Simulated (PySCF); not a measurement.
# Electron correlation in Es⁺ (einsteinium, charge +1)

[Rn] 5f10 6d1 7s1, one real determinant (an excited configuration). Computed with PySCF 2.14 in cc-pVDZ-X2C, with the spin-free X2C one-electron Hamiltonian (Gaussian nucleus). Frozen: [Xe] 4f14 5d10; 20 electrons correlated.

```tsv
level	correlation energy (mhartree)
CCSD	-606.50
(T)	-16.89
CCSD(T)	-623.39
```

Diagnostics: T1 = 0.0092, D1 = 0.0392, largest double amplitude 0.083.

Task: Is a single reference adequate?

Result: Mostly. T1 lies below 0.03, but a double amplitude of this size points to a near-degeneracy that CCSD handles and MP2 describes poorly.

The reference is one real determinant that mixes LS terms of this configuration.
